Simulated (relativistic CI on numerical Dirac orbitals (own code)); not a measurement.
# Sensitivity of the levels of Es⁵⁰⁺ to α and to the nuclear radius

Calculated at this level of theory: Dirac-Coulomb-Breit CI, KLI orbitals optimised for each configuration, derivatives by finite differences, unscaled Slater integrals, QED left out (own radial code, finite nucleus).

Configuration list (outside the closed core [Ar] 3d10 4p6): 4s²4d¹⁰4f³, 4s²4d¹⁰4f²5s, 4s²4d¹⁰4f²5p, 4s²4d¹⁰4f5s², 4s4d¹⁰4f⁴, 4s²4d¹⁰4f5s5p, 4s²4d¹⁰4f²5d, 4s²4d⁹4f²5s². Levels of other configurations are missing.

With x = (α/α₀)² − 1 an excitation energy changes as ω = ω₀ + qx; K = 2q/ω₀ is the relative enhancement. Terms are leading LS components, so labels can repeat. The field-shift factor is F = δν/δ⟨r²⟩ for the transition from the lowest level.

Lowest level 4s²4d¹⁰4f³ ⁴I°9/2.

```csv
Level,ω₀ (cm⁻¹),q (cm⁻¹),F (GHz/fm²)
4s²4d¹⁰4f³ ²D°3/2,72185,3106,2.52
4s²4d¹⁰4f³ ⁴G°5/2,116399,9052,4.75
4s²4d¹⁰4f³ ⁴I°11/2,161640,166800,25.8
4s²4d¹⁰4f³ ²G°9/2,199154,162700,26.5
4s²4d¹⁰4f³ ²K°13/2,221050,173600,28.7
4s²4d¹⁰4f³ ⁴F°5/2,226775,168500,28
4s²4d¹⁰4f³ ⁴S°3/2,228745,169600,28.1
4s²4d¹⁰4f³ ²G°7/2,229471,167200,28
4s²4d¹⁰4f³ ²L°15/2,254258,170000,29.5
4s²4d¹⁰4f³ ⁴G°7/2,261748,175100,29.9
4s²4d¹⁰4f³ ⁴D°1/2,283748,168500,29.8
4s²4d¹⁰4f³ ⁴D°5/2,284676,165100,29.4
4s²4d¹⁰4f³ ²I°11/2,284776,168000,30
```

At this charge energies of transitions that change n are usually good to better than 1 %, and those within a shell (Δn = 0) to a few per cent.

Problem. Which transition from the lowest level has the largest |K|?

Solution. 4s²4d¹⁰4f³ ⁴I°11/2 at 161640 cm⁻¹, K = 2.06.
